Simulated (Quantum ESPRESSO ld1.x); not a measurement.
Values are calculated unless marked as measured or tabulated.
Question: Coherent X-ray form factor from a spherical all-electron density. Level of theory: non-relativistic Kohn-Sham, LDA (Slater exchange, Perdew-Wang correlation), spin-polarised, spherical densities, point nucleus (ld1.x of Quantum ESPRESSO 7.5).

sin(theta)/lambda (1/angstrom)  f0 (electrons)
0.05                                    84.897
0.1                                     81.908
0.15                                    77.789
0.2                                     73.330
0.25                                    69.051
0.3                                     65.150
0.4                                     58.382
0.5                                     52.507
0.6                                     47.304
0.8                                     38.943
1                                       32.730
1.25                                    26.575
1.5                                     21.690
2                                       15.708

The species is in the configuration that NIST lists as its ground one. Which atom or ion scatters so?

Answer: The radium ion Ra2+, [Rn]. Extrapolating in s^2 from the first two rows gives f0(0) = 85.9, near the electron count 86; among species with that count, the fall with angle is slower the higher Z, and the table is that of Z = 88; from so few rows the species is fixed only to a neighbour or two.

Run time: the calculation behind this needed 0.72 s of wall time on one thread of Intel Xeon at 2.6 GHz. The host was shared with other jobs.
